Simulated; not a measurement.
Results of a calculation; reference values are marked as such.
Dy2+, 64 electrons, occupied as [Kr] 4d10 4f10 5s1.75 5p6 6p0.25 (fractional occupations, a model configuration).

Level of theory: Dirac Kohn-Sham, HCTH/407, spin-unpolarised, spherical densities, finite nucleus; open shells fill j = l - 1/2 first; Fermi nuclear charge, rms radius 5.2218 fm (a radial shooting solver on a logarithmic mesh with Libxc functionals).

Energy parts (Ry):
total: -24346.6646
kinetic: 26697.4547
electron-nucleus: -59953.1585
Hartree: 9452.3785
exchange-correlation: -543.3393

Orbitals (lengths in bohr, moments of r in powers of bohr):
| orbital | occ. | eigenvalue (Ry) | <r^2> | small-component weight |
|---|---|---|---|---|
| 1s1/2 | 2 | -3938.998 | 0.0006100 | 6.07e-02 |
| 2s1/2 | 2 | -657.2229 | 0.009463 | 1.35e-02 |
| 2p1/2 | 2 | -625.4280 | 0.006844 | 1.35e-02 |
| 2p3/2 | 4 | -566.6168 | 0.008069 | 1.25e-02 |
| 3s1/2 | 2 | -147.2700 | 0.06274 | 4.31e-03 |
| 3p1/2 | 2 | -133.3537 | 0.05820 | 4.26e-03 |
| 3p3/2 | 4 | -121.1244 | 0.06514 | 3.96e-03 |
| 3d3/2 | 4 | -97.14877 | 0.05158 | 3.85e-03 |
| 3d5/2 | 6 | -94.47172 | 0.05351 | 3.76e-03 |
| 4s1/2 | 2 | -30.08239 | 0.3170 | 1.38e-03 |
| 4p1/2 | 2 | -24.58057 | 0.3322 | 1.30e-03 |
| 4p3/2 | 4 | -21.84549 | 0.3707 | 1.19e-03 |
| 4d3/2 | 4 | -12.76639 | 0.4220 | 1.02e-03 |
| 4d5/2 | 6 | -12.27005 | 0.4373 | 9.89e-04 |
| 5s1/2 | 1.75 | -4.77980 | 1.884 | 2.84e-04 |
| 5p1/2 | 2 | -3.28369 | 2.390 | 2.24e-04 |
| 5p3/2 | 4 | -2.92730 | 2.729 | 1.98e-04 |
| 4f5/2 | 6 | -1.47521 | 0.9492 | 5.81e-04 |
| 4f7/2 | 4 | -1.40902 | 0.9913 | 5.68e-04 |
| 6p1/2 | 0.25 | -0.87679 | 18.12 | 3.12e-05 |
| 6p3/2 | 0 | -0.83568 | 19.67 | 2.96e-05 |

The highest occupied level is 6p1/2 at -11.929 eV. Summed over all electrons, <r^2> = 41.37 bohr^2, which gives a Langevin (diamagnetic) susceptibility term of -32.8 x 10^-6 cm^3/mol.

Cost: the run behind this took 0.21 s (wall time) on one thread (processor not recorded).
